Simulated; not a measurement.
Kinetic energies: the exact non-interacting value of the Kohn-Sham orbitals and orbital-free approximations, as 100 (|E| - |E exact|)/|E exact|, negative where the magnitude is too small. Species: Cr [Ar] 3d5 4s1; K+ [Ar]; Ra2+ [Rn]; Ca+ [Ar] 4s1; Kr3+ [Ar] 3d10 4s2 4p3. All-electron calculation, non-relativistic Kohn-Sham, r2SCAN, spin-polarised, spherical densities, point nucleus; meta-GGA in the generalised Kohn-Sham scheme. Program: a radial shooting solver on a logarithmic mesh with Libxc functionals. Every spin shell is full or empty, so the densities are truly spherical. Functionals are evaluated on that one density, not self-consistently.

functional            Cr       K+     Ra2+      Ca+     Kr3+
exact (hartree)  1043.58  599.114  23093.5  676.663  2749.62
Thomas-Fermi       -6.68    -6.96    -4.46    -6.92    -5.87
von Weizsacker    -46.55   -42.43   -65.71   -43.27   -53.54
TF + vW           +46.77   +50.62   +29.84   +49.81   +40.59
TF + vW/9          -0.74    -0.56    -0.64    -0.61    -0.71
TF + vW/5          +4.01    +4.56    +2.40    +4.43    +3.42
LC94               +0.01    +0.16    +0.05    +0.11    +0.05
APBEK              +0.11    +0.28    +0.07    +0.23    +0.13
Perdew 92          -0.73    -0.55    -0.64    -0.60    -0.70
Thakkar            -0.35    -0.11    -0.78    -0.18    -0.47
LKT               +25.91   +28.60   +15.38   +28.02   +21.88
PG1               +20.69   +23.03   +11.98   +22.52   +17.29
Ernzerhof          -0.28    -0.01    -0.45    -0.08    -0.36

Timing: 5 timed runs behind this needed 0.19 to 0.4 s of wall time each (median 0.24 s), on one thread (processor not recorded).
